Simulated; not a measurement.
Reactions of `O[CH2][InH][OH]`.

Isolated molecules relaxed with PBE0-D4/def2-TZVP; ΔE leaves out vibrations. CCSD(T)/CBS is the MP2 limit (def2-TZVPP, def2-QZVPP) plus CCSD(T) − MP2 in def2-TZVPP, frozen cores. This one scheme is used for every species, atoms too. For atomizations the MP2-based limit and the directly extrapolated one differ by several kJ/mol either way, and by 10 to 25 for some Ge, Se and Sn compounds, so smaller differences from it don't rank the levels. Functionals use def2-TZVPP. Open shells (•) are unrestricted, without spin–orbit coupling. Spin–orbit coupling would lower the free atoms: a little for C, O; strongly for In. Elements past krypton have def2 core potentials. For As, Br, In outer-core shells are correlated without core-valence functions, so the limit isn't a true one: a few kJ/mol of doubt a bond, and 10 to 20 or more in all where bonds break to atoms. Scalar relativity is left out up to krypton. One conformer a species, not always the lowest.

```
                                                    reaction  PBE-D4 (kJ/mol)  B2PLYP (kJ/mol)
`O[CH2][InH][OH]` + `S[SiH2]S` → `OCS[SiH2]S` + `[OH][InH2]`                0                9
           `O[CH2][InH][OH]` + HBr → `O[CH2][InH][Br]` + H₂O             -106             -106
       `O[CH2][InH][OH]` + CH₃NH₂ → `C[NH][InH][OH]` + CH₃OH              -22              -34
          `O[CH2][InH][OH]` + CH₄ → `[CH3][InH][CH2]O` + H₂O               86               88
          `O[CH2][InH][OH]` + HBr → `[OH][InH][CH2]Br` + H₂O              -35              -42
          `O[CH2][InH][OH]` + NH₃ → `[NH2][InH][OH]` + CH₃OH              -23              -37
           `O[CH2][InH][OH]` + H₂S → `[OH][InH][SH]` + CH₃OH             -110             -120
           `O[CH2][InH][OH]` + H₂O → `[OH][InH][OH]` + CH₃OH              -48              -63
   `O[CH2][InH][OH]` + `N[AsH2]` → `N[AsH]CO` + `[OH][InH2]`                1                0
                  `O[CH2][InH][OH]` → C• + 5 H• + In• + 2 O•             2968             2863
```

**Question.** Give the CCSD(T)/CBS values in the same order. (An estimate is asked.)

**Answer.** Computed: 9, -110, -37, 82, -52, -37, -118, -57, 1, 2932 kJ/mol.

Largest T1 diagnostic: 0.017, for `[OH][InH][OH]`.

Wall-clock times of runs on species here (2 to 11 atoms): PBE-D4/def2-TZVPP single point (20 runs), 0.2 to 3.7 s each on 2 to 4 threads; PBE0-D4/def2-TZVPP single point (20 runs), 0.2 to 4.3 s each on 2 to 4 threads; CCSD(T)/def2-QZVPP single point (10 runs), 1.4 to 87 s each on 2 threads, plus one NVIDIA H100 GPU for 4 of the runs; MP2/def2-QZVPP single point (10 runs), 4.9 to 29 s each on 2 to 4 threads; PBE0-D4/def2-TZVP relaxation (20 runs), 0.6 to 61 s each on 2 to 4 threads; PBE0-D4/def2-TZVP vibrational analysis (16 runs), 0.8 s to 2.2 min each on 2 to 4 threads. They ran on various AMD EPYC, Arm Neoverse and Intel Xeon processors (where recorded). Some hosts and some GPUs were shared, so the times are rough. The program was a development build.
